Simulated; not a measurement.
F₄Hf (SMILES [F][Hf]([F])([F])[F]), singlet, at a GFN2-xTB geometry (such geometries of metal compounds can be far from the true shape) (core potentials on Hf).

Input for the program:
Input:
```yaml
crystal:
  periodic: [false, false, false]
  atoms:
    - {symbol: Hf, position_ang: [-0.00000000, 0.00000000, -0.00000000]}
    - {symbol: F, position_ang: [1.21558587, 0.85640659, -1.05175432]}
    - {symbol: F, position_ang: [0.86325054, -1.17202911, 1.09472128]}
    - {symbol: F, position_ang: [-1.17976357, -0.90664430, -1.05043917]}
    - {symbol: F, position_ang: [-0.89907285, 1.22226682, 1.00747221]}
basis:
  gaussian:
    orbitals: def2-SV_P_.json
hamiltonian:
  xc: cam_b3lyp
```
The basis file holds def2-SV(P) in the JSON format of the Basis Set Exchange.

Q: Predict the total energy from CAM-B3LYP/def2-SV(P).

A: -447.2387 Eh

Q: Estimate the number of basis functions that CAM-B3LYP/def2-SV(P) returns for this input.

A: 81
